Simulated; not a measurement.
Isolated molecules relaxed with PBE0-D4/def2-TZVP; ΔE leaves out vibrations. CBS: MP2 limit from def2 TZ/QZ plus the TZ coupled-cluster correction, frozen cores. This one scheme is used for every species. Functionals use def2-TZVPP. Each species was taken in one conformer, which may not be the lowest.

Reaction (substitution at a C–Si bond): `C[SiH2]CSS` + NH₃ → `NCSS` + `C[SiH3]`

```tsv
level	ΔE (kcal/mol)
PBE	10.7
r2SCAN	12.2
PBE0	11.5
MP2/def2-TZVPP	14.6
```

(1) What does CCSD(T)/CBS give? (An estimate is asked.)

Largest T1 diagnostic among the species: 0.012.

Answers

(1) The program gave: +14.3 kcal/mol. The listed levels differ from it by -3.6, -2.1, -2.8, 0.3 kcal/mol.

The D4 term adds +2.2 kcal/mol with B3LYP and +1.3 kcal/mol with PBE0; it sums over pairs of atoms, weighted by their polarisabilities, and B3LYP, whose exchange is more repulsive, gets the larger term. From PBE to PBE0 (25 % exact exchange), in def2-TZVPP and without D4, ΔE moves by +0.8 kcal/mol. In def2-TZVPP, CCSD(T) changes the Hartree–Fock value by +3.3 kcal/mol (the triples alone add +0.2 kcal/mol) and MP2 changes it by +4.5 kcal/mol.

B3LYP here is the variant with VWN-RPA as its local correlation; programs differ in this.

CCSD(T)/CBS has its own doubt, a few kJ/mol and more with outer-core shells, so smaller differences from it don't rank the levels.

Wall-clock times of runs on species here (4 to 13 atoms): PBE0-D4/def2-TZVPP single point (4 runs), 0.46 to 6 s each; CCSD(T)/def2-TZVPP single point (4 runs), 1.6 s to 5.9 min each. They ran on 2 to 4 threads of various AMD EPYC and Arm Neoverse processors. The hosts were shared, so the times are rough. The program was a development build.
